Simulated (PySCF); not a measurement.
CH7AlGe, SMILES [CH3][AlH][GeH3]. Heavy atoms are numbered as in [AlH:1]([GeH3:2])[CH3:7]. Hydrogens are named by the atom that carries them.

Geometry optimised at PBE-D3(BJ)/def2-SVP. The structure was generated by enumeration; whether it is a known compound was not checked.

Computed with B3LYP/def2-TZVPD run with PySCF.

Mulliken values depend strongly on the basis, most of all with diffuse functions as here. Atomic charges (e), one atom of each kind:

```tsv
atom	IAO	meta-Löwdin	Mulliken
Al1 (AlH)	0.74	0.58	0.36
Ge2 (GeH3)	0.03	-0.01	-0.05
H on Ge2	-0.07	-0.05	-0.02
H on Al1	…	-0.15	-0.11
C7 (CH3)	…	-0.63	-0.85
H on C7	…	0.12	0.23
```

Q: What belongs in the gaps? (An estimate is asked for; the answer gives what the named calculation found.)

A: 
- H on Al1, IAO: -0.21
- C7 (CH3), IAO: -0.79
- H on C7, IAO: 0.15
